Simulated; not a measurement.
`[BH2][AlH][CH3]` and `[BH2][AlH][CH2][SiH3]` differ in one atom or group.

PBE0-D4/def2-TZVP geometries, multiplicity 1. Each molecule was computed in one conformer, which needn't be the lowest.

```
                                                                                  property  `[BH2][AlH][CH3]`
                                                       LUMO energy (B3LYP/def2-TZVPP) / eV              -2.40
                                                     HOMO–LUMO gap (B3LYP/def2-TZVPP) / eV               4.64
                                                      HOMO–LUMO gap (PBE0/def2-TZVPP) / eV               5.02
                                                        LUMO energy (PBE0/def2-TZVPP) / eV              -2.20
ideal-gas entropy at 298 K and 1 bar (rigid rotor, harmonic PBE0-D4/def2-TZVP) / J/(mol·K)                322
                                          size of the dipole moment (B3LYP/def2-TZVPP) / D               0.64
```

(1) What does the change do to each property? (An estimate is asked.)

Answers

(1) The calculation gave: 
```tsv
property	`[BH2][AlH][CH2][SiH3]`	shift
LUMO energy (B3LYP/def2-TZVPP) / eV	-2.52	-0.12
HOMO–LUMO gap (B3LYP/def2-TZVPP) / eV	4.65	0.01
HOMO–LUMO gap (PBE0/def2-TZVPP) / eV	5.03	0.01
LUMO energy (PBE0/def2-TZVPP) / eV	-2.34	-0.14
ideal-gas entropy at 298 K and 1 bar (rigid rotor, harmonic PBE0-D4/def2-TZVP) / J/(mol·K)	376	54
size of the dipole moment (B3LYP/def2-TZVPP) / D	1.04	0.40
```

The zero-point energy changes by 42.1 kJ/mol with +9 modes. Dipoles are sizes alone; their direction can turn. Modes under 60 cm⁻¹, often nearly free rotors, make the harmonic entropy too high.

B3LYP here is the variant with VWN-RPA as its local correlation; programs differ in this.

Wall-clock times of runs on species here (9 to 12 atoms): PBE0-D4/def2-TZVPP single point (2 runs), 2.5 to 4.3 s each; PBE0-D4/def2-TZVP relaxation (2 runs), 13 to 26 s each; PBE0-D4/def2-TZVP vibrational analysis (2 runs), 76 s to 3.5 min each. They ran on 2 threads of Arm Neoverse V1 or Arm Neoverse V2. The hosts were shared, so the times are rough. The program was a development build.
